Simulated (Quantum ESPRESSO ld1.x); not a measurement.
Results of a calculation; reference values are marked as such.
U24+, 68 electrons, occupied as [Xe] 4f14. Code: ld1.x of Quantum ESPRESSO 7.5. Model: scalar-relativistic Kohn-Sham, LDA (Slater exchange, Perdew-Zunger correlation), spin-polarised, spherical densities, point nucleus.

Radial electron density D(r) = 4 pi r^2 rho(r):

r (bohr),D(r) (e/bohr)
0.001556,38.58
0.002026,52.20
0.002638,68.76
0.003435,87.50
0.004473,106.5
0.005777,122.2
0.007523,131.7
0.009796,131.7
0.01276,123.9
0.01661,116.9
0.02163,123.5
0.02794,147.5
0.03638,174.9
0.04737,176.9
0.06168,152.0
0.08032,142.9
0.1046,167.0
0.1351,165.9
0.1759,120.3
0.2291,107.6
0.2983,122.0
0.3884,89.74
0.5017,46.44
0.6533,26.03
0.8506,11.20
1.108,1.985
1.442,0.1040
1.878,0.001175

D(r) has 4 maxima, at r = 0.00855, 0.0420, 0.119, 0.294 bohr, and minima at 0.0173, 0.0747, 0.211 bohr, inside which lie 1.84, 10.80, 30.30 electrons.

Timing: the calculation behind this took 0.85 s (wall time) on one thread (processor not recorded).
